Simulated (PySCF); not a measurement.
Molfile (atoms numbered from 1):
```
C6H13As
     RDKit          3D

 20 20  0  0  0  0  0  0  0  0999 V2000
    0.2090   -1.6179   -0.9398 C   0  0  0  0  0  0  0  0  0  0  0  0
    0.1870   -0.3601   -0.0778 C   0  0  1  0  0  0  0  0  0  0  0  0
    1.3080    0.6178   -0.4314 C   0  0  0  0  0  0  0  0  0  0  0  0
    3.1295   -0.1184   -0.1454 As  0  0  0  0  0  3  0  0  0  0  0  0
   -1.1547    0.3349   -0.1774 C   0  0  0  0  0  0  0  0  0  0  0  0
   -1.6538    1.1934    0.9443 C   0  0  0  0  0  0  0  0  0  0  0  0
   -2.3109   -0.1272    0.6567 C   0  0  0  0  0  0  0  0  0  0  0  0
    0.0678   -1.3616   -2.0028 H   0  0  0  0  0  0  0  0  0  0  0  0
   -0.6016   -2.3037   -0.6514 H   0  0  0  0  0  0  0  0  0  0  0  0
    1.1626   -2.1615   -0.8536 H   0  0  0  0  0  0  0  0  0  0  0  0
    0.3172   -0.6628    0.9791 H   0  0  0  0  0  0  0  0  0  0  0  0
    1.1946    1.5475    0.1436 H   0  0  0  0  0  0  0  0  0  0  0  0
    1.2473    0.8847   -1.5005 H   0  0  0  0  0  0  0  0  0  0  0  0
    3.0580   -0.0665    1.3805 H   0  0  0  0  0  0  0  0  0  0  0  0
    3.8327    1.2347   -0.2137 H   0  0  0  0  0  0  0  0  0  0  0  0
   -1.3977    0.6757   -1.1917 H   0  0  0  0  0  0  0  0  0  0  0  0
   -1.0317    1.2676    1.8417 H   0  0  0  0  0  0  0  0  0  0  0  0
   -2.1973    2.1098    0.7008 H   0  0  0  0  0  0  0  0  0  0  0  0
   -2.1314   -0.9477    1.3583 H   0  0  0  0  0  0  0  0  0  0  0  0
   -3.3111   -0.1274    0.2161 H   0  0  0  0  0  0  0  0  0  0  0  0
  1  2  1  0
  2  3  1  0
  3  4  1  0
  2  5  1  0
  5  6  1  0
  6  7  1  0
  7  5  1  0
  1  8  1  0
  1  9  1  0
  1 10  1  0
  2 11  1  1
  3 12  1  0
  3 13  1  0
  4 14  1  0
  4 15  1  0
  5 16  1  0
  6 17  1  0
  6 18  1  0
  7 19  1  0
  7 20  1  0
M  END
```

Geometry: PBE0-D3(BJ)/def2-SVP; GIAO shifts from PySCF 2.14, gas phase, non-relativistic, averaged over equivalent atoms.

At PBE0/pcSseg-1 (208 basis functions, 38 s wall time on 1 thread of an Arm Neoverse V2, shared host):
```
    atoms  δ (ppm)
       C2     42.6
       C3     24.9
       C5     22.4
       C1     21.2
       C7      6.7
       C6      6.1
      As4    230.2
  H14/H15     2.95
      H12     2.49
H8/H9/H10     1.17
      H13     0.81
      H20     0.49
      H18     0.45
      H16     0.26
      H19     0.07
      H17     0.05
      H11    -0.01
```

Chemical shifts δ = σref − σ; 13C (σref 184.41) and 1H (σref 31.27) against TMS; 75As (σref 1910.42) against AsH3, all at this level.

**Question.** What do these become at WP04/pcSseg-1?

**Answer.** 
```csv
atoms,δ at WP04/pcSseg-1,change
C2,44.0,+1.4
C3,27.5,+2.6
C5,23.1,+0.7
C1,22.2,+1.0
C7,8.2,+1.5
C6,7.6,+1.5
As4,223.8,-6.4
H14/H15,2.52,-0.43
H12,2.30,-0.19
H8/H9/H10,1.13,-0.04
H13,0.82,+0.01
H20,0.46,-0.03
H18,0.43,-0.02
H16,0.32,+0.06
H19,0.11,+0.04
H17,0.11,+0.06
H11,0.14,+0.15
```

Shifts are taken against calculated references (same method and geometry level): TMS for 13C (σ = 172.44 ppm), 1H (σ = 31.56 ppm); 75As (σ = 1754.71 ppm) vs AsH3.

The largest change is at As4 (arsenic bonded to C, 2 H). Cost: 208 basis functions, 37 s wall time on 1 thread of an Arm Neoverse V2, shared host. The order of the carbon signals is the same at both levels.

Relativistic effects, spin–orbit coupling among them, are left out; they matter for As and for the light atoms bonded to it.
